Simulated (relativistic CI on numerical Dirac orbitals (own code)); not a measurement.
# Electric-dipole lines of Md XCII

Calculated at this level of theory: Dirac-Coulomb-Breit CI, KLI orbitals optimised for each configuration, QED by a radiative potential, unscaled Slater integrals (own radial code, finite nucleus).

Configuration list (outside the closed core 1s2): 2s2 2p6, 2s2 2p5 3s, 2s2 2p5 3p, 2s2 2p5 3d, 2s 2p6 3s, 2s 2p6 3p, 2s2 2p5 4s, 2s 2p6 3d, 2s2 2p5 4p, 2s2 2p5 4d, 2s2 2p5 4f, 2s2 2p4 3s2, 2s2 2p4 3s 3p, 2s2 2p5 5s, 2s2 2p4 3s 3d, 2s2 2p5 5p, 2s2 2p4 3p2, 2s2 2p5 5d, 2s2 2p5 5f, 2s2 2p5 5g, 2s2 2p4 3p 3d, 2s 2p6 4s, 2s 2p5 3s2, 2s2 2p4 3d2, 2s 2p6 4p, 2s 2p6 4d, 2s 2p6 4f, 2s 2p5 3s 3p, 2s 2p5 3s 3d, 2s 2p5 3p2, 2s 2p5 3p 3d, 2s 2p6 5s, 2s 2p6 5p, 2s 2p6 5d, 2s 2p6 5f, 2s 2p6 5g. Levels of other configurations are missing.

```tsv
λ vac (Å)	Lower	Upper	A (s⁻¹)	log gf	S velocity/length
0.5193	2s2 2p6 1S_0 [1]	2s2 2p5 3d 3D°_1 [53]	7.88e+15	-0.02	1.00
0.6893	2s2 2p6 1S_0 [1]	2s2 2p5 3d 1P°_1 [17]	1.03e+16	0.34	1.00
1.5640	2s2 2p5 3p 3D_2 [4]	2s2 2p5 4d 3F°_3 [35]	3.27e+14	-0.08	0.99
1.7499	2s2 2p5 3s 3P°_2 [2]	2s 2p6 3s 3S_1 [22]	4.86e+14	-0.17	1.01
1.9631	2s2 2p5 3p 3D_3 [6]	2s2 2p5 4d 3F°_4 [40]	4.95e+14	0.41	1.00
1.9667	2s2 2p5 3p 3P_2 [8]	2s2 2p5 4d 3D°_3 [42]	3.94e+14	0.20	1.00
2.0271	2s2 2p5 3d 3F°_3 [11]	2s2 2p5 4f 3G_4 [44]	9.91e+14	0.74	1.00
2.0276	2s2 2p5 3d 3P°_1 [12]	2s2 2p5 4f 3F_2 [46]	6.09e+14	0.27	0.99
2.0308	2s2 2p5 3d 3D°_2 [13]	2s2 2p5 4f 3F_3 [47]	7.90e+14	0.53	0.99
2.1267	2s2 2p5 3d 3F°_4 [14]	2s2 2p5 4f 3G_5 [48]	1.00e+15	0.87	1.00
2.1280	2s2 2p5 3d 3P°_2 [54]	2s2 2p5 4f 3D_3 [111]	9.50e+14	0.65	0.99
2.1284	2s 2p6 3d 3D_3 [60]	2s 2p6 4f 3F°_4 [121]	1.01e+15	0.79	1.00
2.1292	2s2 2p5 3d 3F°_3 [55]	2s2 2p5 4f 3G_4 [110]	1.00e+15	0.79	0.99
2.1300	2s2 2p5 3d 1D°_2 [15]	2s2 2p5 4f 1F_3 [50]	8.16e+14	0.59	0.99
2.1346	2s2 2p5 3d 3D°_3 [16]	2s2 2p5 4f 3F_4 [51]	8.90e+14	0.74	0.99
2.1499	2s2 2p5 3d 1P°_1 [17]	2s2 2p5 4f 1D_2 [49]	7.87e+14	0.44	0.99
4.3685	2s2 2p5 4d 3F°_3 [35]	2s2 2p5 5f 3G_4 [78]	1.75e+14	0.65	1.00
4.5584	2s2 2p5 4d 3F°_4 [40]	2s2 2p5 5f 3G_5 [82]	1.85e+14	0.80	1.00
4.5706	2s2 2p5 4d 3D°_3 [42]	2s2 2p5 5f 3F_4 [85]	1.65e+14	0.67	1.00
4.6316	2s2 2p5 4f 3D_1 [45]	2s2 2p5 5g 3F°_2 [87]	2.41e+14	0.59	1.00
4.6324	2s2 2p5 4f 3G_4 [44]	2s2 2p5 5g 3H°_5 [86]	3.02e+14	1.03	1.00
4.6365	2s2 2p5 4f 3F_2 [46]	2s2 2p5 5g 3G°_3 [88]	2.45e+14	0.74	1.00
4.6393	2s2 2p5 4f 3F_3 [47]	2s2 2p5 5g 3G°_4 [89]	2.69e+14	0.89	1.00
4.7182	2s2 2p5 4f 3G_5 [48]	2s2 2p5 5g 3H°_6 [90]	3.05e+14	1.12	1.00
4.7228	2s2 2p5 4f 1D_2 [49]	2s2 2p5 5g 1F°_3 [91]	2.72e+14	0.80	1.00
4.7230	2s2 2p5 4f 1F_3 [50]	2s2 2p5 5g 1G°_4 [92]	2.71e+14	0.91	1.00
4.7257	2s2 2p5 4f 3F_4 [51]	2s2 2p5 5g 3G°_5 [93]	2.84e+14	1.02	1.00
6.1460	2s2 2p5 3s 3P°_2 [2]	2s2 2p5 3p 3D_3 [6]	4.17e+13	0.22	1.02
6.1608	2s2 2p5 3p 3D_2 [4]	2s2 2p5 3d 3F°_3 [11]	2.98e+13	0.08	1.01
15.026	2s2 2p5 4s 3P°_2 [24]	2s2 2p5 4p 3D_3 [30]	9.97e+12	0.37	1.02
```

Terms are leading LS components. Brackets give the number of a level in order of energy, since labels repeat. The list gives strong lines, with weight on those to low levels, among the lowest 127 of 838 levels, so that lines to higher ones, which can be the strongest, are missing. Levels whose partners in the same complex of configurations lie outside the list can be far off, and so can their lines. Rates are taken at the computed energies, electric ones in the length gauge. A velocity-to-length ratio far from 1 marks an uncertain rate.

At this charge energies of transitions that change n are usually good to better than 1 %, and those within a shell (Δn = 0) to a few per cent.

Problem. From the table, what is the radiative lifetime of 2s2 2p5 3d 3D°_1?

Solution. The listed rates from this level add up to about 7.88e+15 s⁻¹, 100 % of its decay; with all channels τ = 1.26e-16 s.

LS names give the leading component of a level, which can be under half, so a name can repeat, a term be missing and a line seem to break the LS rules.

Run time: the calculation behind this took 1.8 s on one thread (processor not recorded).
